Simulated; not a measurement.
Kinetic energies: the exact non-interacting value of the Kohn-Sham orbitals and orbital-free approximations, as 100 (|E| - |E exact|)/|E exact|, negative where the magnitude is too small. Species: Ar [Ar]; Mo24+ [Ar]; Ca [Ar] 4s2. All-electron calculation, non-relativistic Kohn-Sham, exchange-only PBE, spin-polarised, spherical densities, point nucleus. Program: a radial shooting solver on a logarithmic mesh with Libxc functionals. Every spin shell is full or empty, so the densities are truly spherical. Functionals are evaluated on that one density, not self-consistently.

functional            Ar    Mo24+       Ca
exact (hartree)  526.643  3612.89  676.576
Thomas-Fermi       -7.06    -6.72    -6.95
von Weizsacker    -41.56   -50.47   -43.34
TF + vW           +51.38   +42.82   +49.71
TF + vW/9          -0.56    -1.21    -0.65
TF + vW/5          +4.63    +3.19    +4.38
LC94               +0.16    -0.47    +0.08
APBEK              +0.28    -0.39    +0.20
revAPBEK           +0.61    -0.15    +0.51
Perdew 92          -0.55    -1.20    -0.64
Thakkar            -0.10    -0.92    -0.21
Pearson            -1.42    -1.70    -1.41
PG1               +23.46   +18.39   +22.41
Ernzerhof          0.00    -0.76    -0.13

Run times: 3 timed runs behind this took 0.13 to 0.16 s of wall time each, on one thread (processor not recorded).
